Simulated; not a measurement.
Geometry optimisation, DFT LDA, scalar-relativistic, plane waves, PAW.

The input (input.yaml):

```yaml
crystal:
  lattice:
    - [7.53, 0.0, 0.0]
    - [-3.765, 6.521171, 0.0]
    - [0.0, 0.0, 12.0]
  atoms:
    - { symbol: B, position: [0.0, 0.0, 0.0833333] }
    - { symbol: "N", position: [0.2222222, 0.1111111, 0.0833333] }
    - { symbol: B, position: [0.0, 0.3333333, 0.0833333] }
    - { symbol: "N", position: [0.2222222, 0.4444444, 0.0833333] }
    - { symbol: B, position: [0.0, 0.6666667, 0.0833333] }
    - { symbol: "N", position: [0.2222222, 0.7777778, 0.0833333] }
    - { symbol: B, position: [0.3333333, 0.0, 0.0833333] }
    - { symbol: "N", position: [0.5555556, 0.1111111, 0.0833333] }
    - { symbol: B, position: [0.3333333, 0.3333333, 0.0833333] }
    - { symbol: "N", position: [0.5555556, 0.4444444, 0.0833333] }
    - { symbol: B, position: [0.3333333, 0.6666667, 0.0833333] }
    - { symbol: "N", position: [0.5555556, 0.7777778, 0.0833333] }
    - { symbol: B, position: [0.6666667, 0.0, 0.0833333] }
    - { symbol: "N", position: [0.8888889, 0.1111111, 0.0833333] }
    - { symbol: B, position: [0.6666667, 0.3333333, 0.0833333] }
    - { symbol: "N", position: [0.8888889, 0.4444444, 0.0833333] }
    - { symbol: B, position: [0.6666667, 0.6666667, 0.0833333] }
    - { symbol: "N", position: [0.8888889, 0.7777778, 0.0833333] }
    - { symbol: B, position: [0.7576041, 0.4913642, 0.1975], spin: 1.0 }
magnetization:
  spin_polarized: true
basis:
  ecutwfc: 420.0
kpoints:
  mp_grid: { grid: [2, 2, 1] }
hamiltonian:
  xc: lda
scf:
  occupations: { method: gaussian, width: 0.02 }
  lower_state_search: "off"
relax:
  f_tol: 0.03
  max_steps: 60
  adjacent_minimum: "off"
```

Run as:

```bash
$ dft run input.yaml --threads 2 --pin off --max-ram 5120MiB --backend cpu --events-out ev --progress --plain --runs-dir out
```

**Question.** Where does it end, and by what steps?

**Answer.** It converged. Limits of this set-up: slab without dipole correction. After 12 steps the energy has fallen by 1.196 eV; B19 moved furthest, 0.96 Å.

| step | energy less start (eV) | largest force component (eV/Å) | accepted |
| --- | --- | --- | --- |
| 0 | 0.0000 | 2.932 | yes |
| 1 | -0.5332 | 1.720 | yes |
| 2 | -0.7725 | 0.529 | yes |
| 3 | -0.9020 | 0.485 | yes |
| 4 | -1.0182 | 0.479 | yes |
| 5 | -1.1110 | 0.513 | yes |
| 6 | -1.1329 | 0.561 | yes |
| 7 | -1.1519 | 0.622 | yes |
| 8 | -1.1768 | 0.581 | yes |
| 9 | -1.1721 | 0.228 | no |
| 10 | -1.1944 | 0.130 | yes |
| 11 | -1.1956 | 0.053 | yes |
| 12 | -1.1958 | 0.012 | yes |

```xyz
19
Lattice="7.5300 0.0000 0.0000 -3.7650 6.5212 0.0000 0.0000 0.0000 12.0000" Properties=species:S:1:pos:R:3
B -0.041 0.028 0.979
N 1.206 0.748 0.969
B -1.255 2.185 0.969
N -0.040 2.926 0.907
B -2.545 4.419 0.969
N -1.296 5.101 0.907
B 2.469 0.029 0.950
N 3.714 0.728 1.005
B 1.215 2.201 0.951
N 2.443 2.930 1.005
B -0.041 4.376 0.915
N 1.209 5.097 0.925
B 4.962 0.022 0.972
N 6.230 0.751 0.988
B 3.667 2.168 1.291
N 5.005 2.941 1.094
B 2.456 4.363 0.972
N 3.721 5.097 0.988
B 4.659 2.741 2.613
```

Whether the end is a true minimum wasn't checked by a vibrational analysis.

The run took 75 s on 2 threads of Arm Neoverse V2, on a shared host, peak memory 0.88 GiB.
